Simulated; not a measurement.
Reaction (substitution at a C–N bond): `N[C](O)(F)[GeH3]` + H–F → `O[C](F)(F)[GeH3]` + NH₃

Isolated molecules relaxed with PBE0-D4/def2-TZVP; ΔE leaves out vibrations. CCSD(T)/CBS adds triple-zeta CCSD(T) − MP2 to the extrapolated MP2 energy (def2 sets, frozen cores). This one scheme is used for every species. DFT in def2-TZVPP. B3LYP here is the variant with VWN-RPA as its local correlation; programs differ in this. For Ge outer-core shells are correlated without core-valence functions, which leaves a few kJ/mol of doubt a bond. Scalar relativity is left out up to krypton. Each species was taken in one conformer, which may not be the lowest.

CCSD(T)/CBS gives +5.9 kJ/mol.

Another level gave -4.0 kJ/mol. Which?
A. CCSD/def2-TZVPP
B. MP2/def2-TZVPP
C. PBE/def2-TZVPP
D. B3LYP-D4/def2-TZVPP

D. B3LYP-D4 -4.0, CCSD/def2-TZVPP 1.6, PBE -8.7, MP2/def2-TZVPP 9.5 kJ/mol.

Largest T1 diagnostic among the species: 0.012.

In def2-TZVPP, CCSD(T) changes the Hartree–Fock value by +15.8 kJ/mol (the triples alone add +1.1 kJ/mol) and MP2 changes it by +22.7 kJ/mol. The D4 term adds +6.5 kJ/mol with B3LYP and +3.5 kJ/mol with PBE0; it sums over pairs of atoms, weighted by their polarisabilities, and B3LYP, whose exchange is more repulsive, gets the larger term.

CCSD(T)/CBS has its own doubt, a few kJ/mol and more with outer-core shells, so smaller differences from it don't rank the levels.

Wall-clock times of runs on species here (2 to 11 atoms): PBE0-D4/def2-TZVPP single point (4 runs), 0.15 to 3.5 s each; B3LYP-D4/def2-TZVPP single point (4 runs), 0.25 to 5.5 s each; PBE0-D4/def2-TZVP relaxation (4 runs), 0.76 to 41 s each; CCSD(T)/def2-TZVPP single point (4 runs), 0.25 s to 5.6 min each. They ran on 2 to 4 threads of AMD EPYC 7R13 or Arm Neoverse V1 (where recorded). Some hosts were shared, so the times are rough. The program was a development build.
